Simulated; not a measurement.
Q: The mean radii <r> (bohr) of the occupied orbitals of an atom or ion are listed with their occupations. Calculated with a radial shooting solver on a logarithmic mesh with Libxc functionals: Dirac Kohn-Sham, PBE, spin-unpolarised, spherical densities, point nucleus.

| orbital | occ. | <r> |
|---|---|---|
| 1s1/2 | 2 | 0.01364 |
| 2s1/2 | 2 | 0.05649 |
| 2p1/2 | 2 | 0.04576 |
| 2p3/2 | 4 | 0.05599 |
| 3s1/2 | 2 | 0.1471 |
| 3p1/2 | 2 | 0.1382 |
| 3p3/2 | 4 | 0.1566 |
| 3d3/2 | 4 | 0.1351 |
| 3d5/2 | 6 | 0.1405 |
| 4s1/2 | 2 | 0.3199 |
| 4p1/2 | 2 | 0.3183 |
| 4p3/2 | 4 | 0.3548 |
| 4d3/2 | 4 | 0.3517 |
| 4d5/2 | 6 | 0.3626 |
| 4f5/2 | 6 | 0.3521 |
| 4f7/2 | 8 | 0.3575 |
| 5s1/2 | 2 | 0.6677 |
| 5p1/2 | 2 | 0.6951 |
| 5p3/2 | 4 | 0.7743 |
| 5d3/2 | 4 | 0.8687 |
| 5d5/2 | 6 | 0.8969 |
| 6s1/2 | 2 | 1.473 |
| 6p1/2 | 2 | 1.646 |
| 6p3/2 | 4 | 1.878 |
| 5f5/2 | 3 | 1.449 |
| 7s1/2 | 2 | 3.713 |
| 7f5/2 | 1 | 27.62 |

Name the element and its charge. Open shells, if any, fill j = l - 1/2 first.

A: Z = 92, uranium, charge 0: U in [Rn] 5f3 7s2 7f1. The 1s radius gives Z: for a bare nucleus <r> = (2 gamma + 1)/(2Z) with gamma = sqrt(1 - (Z/c)^2), 0.01349 bohr for Z = 92, and screening makes it slightly larger (0.01364 here). The occupations add up to 92, and the charge is Z minus that.

Timing: the run behind this took 0.41 s of wall time on one thread (processor not recorded).
